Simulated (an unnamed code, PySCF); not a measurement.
Gas-phase reaction R1 + 2 R2 → P1, each structure at its B3LYP-D3(BJ)/def2-SVP stationary point, reached from a drawn start (curvature not checked).
R1: H6O6Si2 (SMILES O[Si](O)(O)[Si](O)(O)O), charge 0, multiplicity 1.
P1, F2H8O6Si2 (SMILES F.F.O[Si](O)(O)[Si](O)(O)O) (charge 0, multiplicity 1):
```xyz
18

O     -1.230     2.028     1.026
Si    -0.724     0.469     0.898
O     -0.693    -0.252     2.387
O     -1.771    -0.510    -0.018
Si     1.307     0.284    -0.216
O      2.617     1.211     0.187
O      1.759    -1.302    -0.125
O      0.959     0.769    -1.808
H     -2.006     2.201     1.575
H     -0.644    -1.220     2.351
H     -1.844    -0.226    -0.961
H      3.237     0.814     0.811
H      1.052    -1.937     0.097
H      1.712     0.984    -2.377
F     -0.591    -2.575     0.637
H     -1.197    -1.900     0.267
F     -1.447     0.501    -2.416
H     -0.497     0.661    -2.315
```
R2, HF (SMILES F) (charge 0, multiplicity 1):
```xyz
2

F      0.00000     0.00000     0.46236
H      0.00000     0.00000    -0.46236
```

P less R. No zero-point or thermal terms. One arrangement of each flexible species, with no search for the lowest. No counterpoise correction.

Frozen-core correlation throughout.

Run with the unnamed code (Gaussian basis) for Hartree–Fock, density functionals and correlated methods; PySCF for the D3/D4 terms. Each number belongs to the level named beside it.

PBE/def2-TZVPP gives -1.288 eV for the reaction energy.

Problem. Predict the shift from PBE, with its sign, for: PBE-D3(BJ)/def2-TZVPP, r2SCAN/def2-TZVPP, PBE0/def2-TZVPP, wB97M-V/def2-TZVPP, MP2/cc-pV(Q+d)Z, CCSD(T)/cc-pV(D+d)Z.

Solution. PBE-D3(BJ)/def2-TZVPP -0.129; r2SCAN/def2-TZVPP -0.045; PBE0/def2-TZVPP 0.094; wB97M-V/def2-TZVPP 0.023; MP2/cc-pV(Q+d)Z 0.126; CCSD(T)/cc-pV(D+d)Z -0.335 eV. 3 of 6 lie above PBE; the widest gap is to CCSD(T)/cc-pV(D+d)Z. That value is far from the basis-set limit: without counterpoise correction, a double-zeta basis overbinds a hydrogen-bonded complex like this one through basis-set superposition error, so the shift should not be read as the effect of CCSD(T) itself.

The unnamed code is an electronic-structure program.
